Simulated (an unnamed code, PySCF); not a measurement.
C₃H₆OSi, SMILES [SiH2]1C(CC1)=O.

Coordinates come from a PBE-D3(BJ)/def2-SVP optimisation. The geometry has at least one imaginary mode, so it is a saddle point at that level. The structure was generated by enumeration, and PubChem lists no compound with its InChIKey, so it may never have been made.

Vertical ionisation energy (IE) and electron affinity (EA) in eV. Rows of orbital energies are one-electron estimates. Where ΔSCF, EOM or ADC give a negative EA the extra electron is unbound and the value depends on the basis.

```csv
level,IE,EA
"−ε(HOMO), −ε(LUMO), B3LYP/def2-TZVP (PySCF)",6.48,1.78
"−ε(HOMO), −ε(LUMO), PBE/def2-TZVP (PySCF)",5.38,2.63
"ΔSCF, CAM-B3LYP/def2-TZVPD (unnamed code), final states of multiplicity 2 and 2",8.87,-0.28
"ΔSCF, PBE/def2-TZVPD (unnamed code), final states of multiplicity 2 and 2",(withheld),(withheld)
```

Question: What belongs in the gaps? (Estimate from the structure and the level; the computed values follow.)

Answer: 
- ΔSCF, PBE/def2-TZVPD (unnamed code), final states of multiplicity 2 and 2, IE: 8.63
- ΔSCF, PBE/def2-TZVPD (unnamed code), final states of multiplicity 2 and 2, EA: -0.11

Question: What vertical singlet–triplet gap does ΔSCF give with CAM-B3LYP/def2-TZVPD (unnamed code) and with PBE/def2-TZVPD (unnamed code)? (The exact figures need the calculation; the answer reports its results.)

Answer: 2.54 and 2.40 eV (triplet above singlet where positive).
